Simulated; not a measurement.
The numbers below are computed, except where a source is named.
The astatine ion At49+, 36 electrons, occupied as [Kr] (the NIST ground configuration). Level of theory: scalar-relativistic Kohn-Sham, LDA (Slater exchange, VWN5 correlation), spin-polarised, spherical densities, finite nucleus; Fermi nuclear charge, rms radius 5.5391 fm (a radial shooting solver on a logarithmic mesh with Libxc functionals).

Normalised radial functions P(r) = r R(r), r in bohr:

r	3d	4s	4p
0.001535	0.0002	0.3458	0.0186
0.001952	0.0004	0.3995	0.0274
0.002481	0.0008	0.4554	0.0403
0.003154	0.0016	0.5101	0.0591
0.003977	0.0029	0.5567	0.0853
0.005056	0.0054	0.5902	0.1238
0.006428	0.0103	0.5974	0.1779
0.008171	0.0192	0.5635	0.2520
0.01039	0.0357	0.4719	0.3501
0.01321	0.0655	0.3073	0.4736
0.01665	0.1158	0.0723	0.6125
0.02117	0.2044	-0.2371	0.7603
0.02691	0.3505	-0.5692	0.8780
0.03421	0.5790	-0.8355	0.9085
0.04349	0.9125	-0.9097	0.7786
0.05485	1.3393	-0.6826	0.4410
0.06973	1.8533	-0.1032	-0.1270
0.08864	2.3420	0.6712	-0.7860
0.1127	2.6458	1.2521	-1.2418
0.1433	2.6033	1.1691	-1.1354
0.1807	2.1805	0.2794	-0.3409
0.2297	1.4760	-1.0753	0.9073
0.292	0.7686	-2.0155	1.8775
0.3712	0.2876	-1.9545	1.9686
0.4718	0.0708	-1.1734	1.2940
0.595	0.0110	-0.4474	0.5490
0.7564	0.0008	-0.0938	0.1318
0.9616	0.0000	-0.0098	0.0162

3d: eigenvalue -5249.3 eV, 0 radial nodes, <r> = 0.150 bohr, 90 % of the charge inside 0.230 bohr. 4s: eigenvalue -3142.5 eV, 3 radial nodes at r = 0.0177, 0.0721, 0.190 bohr, <r> = 0.328 bohr, 90 % of the charge inside 0.464 bohr. 4p: eigenvalue -2868.2 eV, 2 radial nodes at r = 0.0665, 0.194 bohr, <r> = 0.340 bohr, 90 % of the charge inside 0.485 bohr.

Run time: the calculation behind this needed 0.2 s of wall time on one thread (processor not recorded).
